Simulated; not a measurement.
Reactions of `C[SiH](S)CCl`.

Program: an electronic-structure code. Geometries: PBE0-D4/def2-TZVP. ΔE: electronic, gas phase. CCSD(T)/CBS is the MP2 limit (def2-TZVPP, def2-QZVPP) plus CCSD(T) − MP2 in def2-TZVPP, frozen cores. This one scheme is used for every species. DFT in def2-TZVPP. Elements past krypton have def2 core potentials. For Sn outer-core shells are correlated without core-valence functions, which leaves a few kJ/mol of doubt a bond. One conformer a species, not always the lowest.

```json
{"reaction": "`C[SiH](S)CCl` + `OCS` → `CSCO` + `S[SiH2]CCl`", "CCSD(T)/CBS(def2) (eV)": "0.40"}
{"reaction": "`C[SiH](S)CCl` + `N#[C][SnH3]` → `C[SiH](S)C#N` + `Cl[CH2][SnH3]`", "CCSD(T)/CBS(def2) (eV)": "0.09"}
{"reaction": "`C[SiH](S)CCl` + silanol → `C[SiH](S)O[SiH3]` + `CCl`", "CCSD(T)/CBS(def2) (eV)": "-1.30"}
{"reaction": "`C[SiH](S)CCl` + HCl → `C[SiH](S)Cl` + `CCl`", "CCSD(T)/CBS(def2) (eV)": "-1.09"}
{"reaction": "`C[SiH](S)CCl` + `C=CCN` → `C[SiH](N)S` + `C=CCCCl`", "CCSD(T)/CBS(def2) (eV)": "-1.12"}
{"reaction": "`C[SiH](S)CCl` + `C[O][SnH]([SH])[Cl]` → `C[O][SnH]([Cl])[S]C` + `S[SiH2]CCl`", "CCSD(T)/CBS(def2) (eV)": "?"}
{"reaction": "`C[SiH](S)CCl` + `OC[SiH](O)F` → `O[SiH](S)CCl` + `CC[SiH](O)F`", "CCSD(T)/CBS(def2) (eV)": "-1.66"}
{"reaction": "`C[SiH](S)CCl` + `FC(F)(F)Cl` → `C[SiH](Cl)CCl` + `FC(F)(F)S`", "CCSD(T)/CBS(def2) (eV)": "?"}
```

Fill in the missing values. (Best estimate.)

Computed: `C[SiH](S)CCl` + `C[O][SnH]([SH])[Cl]` → `C[O][SnH]([Cl])[S]C` + `S[SiH2]CCl`: +0.66 eV; `C[SiH](S)CCl` + `FC(F)(F)Cl` → `C[SiH](Cl)CCl` + `FC(F)(F)S`: -0.58 eV.

Largest T1 diagnostic: 0.014, for `N#[C][SnH3]`.

Wall-clock times of runs on species here (2 to 13 atoms): PBE0-D4/def2-TZVPP single point (23 runs), 0.2 to 6.5 s each on 2 to 4 threads, plus one NVIDIA H100 GPU for one of the runs; PBE0-D4/def2-TZVP vibrational analysis (17 runs), 1.5 s to 3 min each on 2 to 4 threads. They ran on various AMD EPYC, Arm Neoverse and Intel Xeon processors (where recorded). Some hosts and some GPUs were shared with other jobs. The program was a development build.
